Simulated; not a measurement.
Abridged output of a molecular run:

```
Functional definition: HF
1220 factors; integrals over basis functions are off by at most 1.1e-3 eV
mean field evaluation 1: about -4306.5172 eV, gradient 3.5e1 eV
mean field evaluation 2: about -4306.5220 eV, gradient 3.5e1 eV
mean field evaluation 4: about -4309.7507 eV, gradient 4.9e0 eV
mean field evaluation 8: about -4309.8142 eV, gradient 1.9e-4 eV
mean field -4309.81419231 eV, -158.3827502702 hartree, gradient 1.2e-6 eV, S^2 0.000000; 0 other end points of the search recorded, 0 dependent functions left out
4 core orbitals not correlated: weight in the atoms' cores, before any rotation towards them, 1.000 or more for the frozen orbitals, at most 0.000 for the correlated occupied ones
reference -4309.81419231 eV, -158.3827502702 hartree; 11, 11 occupied and 193, 193 virtual orbitals, 1220 factors
second order -17.64238360 eV of doubles, -0.00000000 eV of singles
cycle   1  -17.99137152 eV  change   -3.5e-1 eV  update   9.1e-2
cycle   2  -18.45363875 eV  change   -4.6e-1 eV  update   2.7e-2
cycle   3  -18.54693014 eV  change   -9.3e-2 eV  update   1.5e-2
cycle   4  -18.53680554 eV  change    1.0e-2 eV  update   4.6e-3
cycle   5  -18.53811296 eV  change   -1.3e-3 eV  update   2.6e-3
cycle   6  -18.53795876 eV  change    1.5e-4 eV  update   7.2e-4
cycle   7  -18.53769398 eV  change    2.6e-4 eV  update   2.3e-4
cycle   8  -18.53771740 eV  change   -2.3e-5 eV  update   6.5e-5
cycle   9  -18.53772389 eV  change   -6.5e-6 eV  update   1.9e-5
perturbative correction -0.78369736 eV, -0.0288003466 hartree
Total energy: -4329.13561355 eV, -159.0927994046 hartree
```

Its atoms:

Z-matrix (Å, degrees):
```
C
N 1 1.421
H 1 1.095 2 110.8
H 1 1.095 2 110.8 3 119.7
H 1 1.092 2 109.9 3 -120.2
B 2 1.340 1 158.4 3 119.9
C 2 1.465 1 134.1 3 -59.8
H 6 1.184 2 144.8 1 0.2
H 7 1.092 2 116.4 1 -69.0
H 7 1.092 2 116.4 1 68.8
```

(1) Which basis set was used?
A. def2-QZVPP
B. cc-pV(Q+d)Z
C. def2-TZVPP
D. def2-SVPD

(2) Write the keys of the input that set method, charge and spin (a neutral closed shell needs none for the last two).

Results:

(1) C. It gives 208 functions.

(2) 
```yaml
correlation: {method: ccsd_t}
```

Wall-clock times of runs on this molecule (10 atoms): CCSD(T)/def2-SVP single point, 3.3 s; CCSD(T)/def2-TZVPP single point, 77 s. They ran on 2 threads of Arm Neoverse V2. The hosts were shared, and the program was a development build.
